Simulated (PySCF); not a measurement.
The vertical singlet excitations below were computed for one of the candidates. Theory: TDDFT CAM-B3LYP/def2-SVPD, vertical, gas phase, core orbitals frozen in the response in PySCF 2.14.0, density-fitted response routines. Geometries: GFN2-xTB, one conformer each.

| state | E (eV) | f | main configurations (H = HOMO, L = LUMO) |
| --- | --- | --- | --- |
| S1 | 6.12 | 0.0015 | H→L (79%) |
| S2 | 6.74 | 0.0067 | H-1→L (47%), H→L+3 (20%), H→L+2 (15%) |
| S3 | 7.07 | 0.0021 | H-1→L+3 (48%), H-1→L+2 (36%) |
| S4 | 7.53 | 0.013 | H→L+1 (82%) |
| S5 | 7.86 | 0.034 | H-1→L+1 (82%) |
| S6 | 8.52 | 0.060 | H→L+2 (52%), H→L+4 (19%) |
| S7 | 8.75 | 0.158 | H→L+4 (57%), H-1→L (10%), H→L+2 (10%) |
| S8 | 8.87 | 0.098 | H-1→L+4 (25%), H→L+3 (20%), H-1→L+2 (17%) |

Orbital energies (eV): HOMO-3 -12.20, HOMO-2 -11.79, HOMO-1 -9.84, HOMO -9.51, LUMO 0.99, LUMO+1 1.12, LUMO+2 1.65.

Task: Which candidate is it? All have the formula C5H5F3.
A. `FCC#CCC(F)F`
B. `F/C=C(F)\C=C\CF`
C. `C=C1[C@@H](F)[C@@H](F)[C@H]1F`
D. `C(F)(F)(F)[C@@H]1CC1=C`

Result: A. Its S1 lies at 6.12 eV; the nearest of the others has S1 at 5.67 eV. S1 is HOMO→LUMO (79%). Löwdin shares by element: HOMO carbon 84% or more (atoms not listed hold the other 16%); LUMO carbon 60% or more, fluorine 13% or more (atoms not listed hold the other 28%). At the same level the other candidates give, for their lowest levels:
- `F/C=C(F)\C=C\CF`: 5.67 eV (f 0.730); 6.64 eV (f 0.001); 6.70 eV (f 0.003); 7.36 eV (f 0.065); 7.38 eV (f 0.002); T1 3.09 eV; HOMO -8.19, LUMO -0.17 eV
- `C=C1C[C@H]1C(F)(F)F`: 6.87 eV (f 0.000); 7.40 eV (f 0.443); 7.79 eV (f 0.011); 7.83 eV (f 0.031); 8.41 eV (f 0.008); T1 4.45 eV; HOMO -9.52, LUMO 0.61 eV
- `C=C1[C@@H](F)[C@@H](F)[C@H]1F`: 6.62 eV (f 0.264); 6.74 eV (f 0.000); 6.92 eV (f 0.002); 7.31 eV (f 0.038); 8.17 eV (f 0.085); T1 4.14 eV; HOMO -9.74, LUMO -0.23 eV

The values belong to the conformer `[F:1][CH2:2][C:3]#[C:4][CH2:5][CH:6]([F:7])[F:8]`: C4–C5–C6–F7 -71°.
Triplets come from the Tamm–Dancoff approximation.

Timing: 4 timed runs behind this (TDDFT CAM-B3LYP/def2-SVPD; inputs of 13 atoms) took 74 s to 1.7 min of wall time each, on one thread of Arm Neoverse N1 or Intel Xeon at 2.5 GHz. The hosts were shared with other jobs, which can slow a run.
